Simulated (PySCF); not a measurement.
Structure problem from calculated spectra and properties.

Elements present: C, F, H and S. Monoisotopic mass: 142.0252 u.

| Property | Result |
| --- | --- |
| Dipole | 2.66 D [CAM-B3LYP/def2-SVPD] |
| UV, first state | lowest singlet excitation: 4.96 eV (250 nm, f = 0.051) [TDDFT CAM-B3LYP/def2-SVPD] |
| 1H NMR | chemical shifts (computed TMS as zero) by class: 7.21 (1 H), 7.13 (1 H), 7.07 (1 H), 6.82 (1 H), 2.23 (3 H) ppm [GIAO PBE0/pcSseg-1] |
| Triplet | lowest triplet excitation (Tamm–Dancoff): 3.79 eV [TDA CAM-B3LYP/def2-SVPD] |
| 13C NMR | chemical shifts (computed TMS as zero) by class: 165.4 (1 C), 135.4 (1 C), 129.3 (1 C), 129.2 (1 C), 127.1 (1 C), 119.5 (1 C), 16.0 (1 C) ppm [GIAO PBE0/pcSseg-1] |
| Rotational structure | rotational constants A, B, C: 2.338, 1.164, 0.781 GHz [PBE0-D3(BJ)/def2-SVP] |

Gas-phase values; electronic properties from PySCF, density fitting. Levels stand in brackets. Isolated species at its PBE0-D3(BJ)/def2-SVP geometry (one conformer only). NMR classes are plain means over equivalent atoms (diastereotopic ones count apart unless rotation or inversion swaps them), as if these changed places fast.

Task: Which formula fits the mass and the elements?

Result: C7H7FS (calculated 142.0252). No other formula that holds each of these elements comes within 0.0003 u with a fitting electron parity and a possible valence count.

Task: Give a SMILES that accounts for the data.

Result: Numbering: `[CH3:1][S:2][c:3]1[cH:4][cH:5][cH:6][cH:7][c:8]1[F:9]`. Its formula, C7H7FS, gives 4 degrees of unsaturation: 1 ring and 3 π bonds in the structure found (Kekulé form). 7 carbons fall into 7 classes; from least to most shielded: aromatic C–F carbon [C8] (165.4 ppm), substituted aromatic carbon [C3] (135.4 ppm), aromatic CH carbon [C6] (129.3 ppm), aromatic CH carbon [C5] (129.2 ppm), aromatic CH carbon [C4] (127.1 ppm), aromatic CH carbon [C7] (119.5 ppm), S-methyl carbon [C1] (16.0 ppm). Hydrogen classes from least to most shielded: 1 H on an aromatic CH carbon, C5 (7.21 ppm), 1 H on an aromatic CH carbon, C6 (7.13 ppm), 1 H on an aromatic CH carbon, C7 (7.07 ppm), 1 H on an aromatic CH carbon, C4 (6.82 ppm), 3 H on an S-methyl carbon, C1 (2.23 ppm). The optimised geometry has point group Cs and is an asymmetric top. Structure: 2-fluorothioanisole (`CSc1ccccc1F`). Computed isomers that give other values at the same levels: `CSc1ccc(F)cc1` (rotational constant A: 4.143 GHz; this holds for the one conformer computed). The assignments are read from this structure; whether some other isomer fits the data as well wasn't checked.

The values belong to the conformer `[CH3:1][S:2][c:3]1[cH:4][cH:5][cH:6][cH:7][c:8]1[F:9]`: C1–S2–C3–C4 -1°.

Wall-clock times with 16 atoms in the input: PBE0/pcSseg-1 NMR shielding, 27 s; PBE0-D3(BJ)/def2-SVP geometry optimisation (2 runs), 62 s to 1.9 min each; TDDFT CAM-B3LYP/def2-SVPD, 1.8 min. They ran on one thread of Arm Neoverse V1 (where recorded). This isn't a like-for-like benchmark. Some hosts were shared with other jobs.
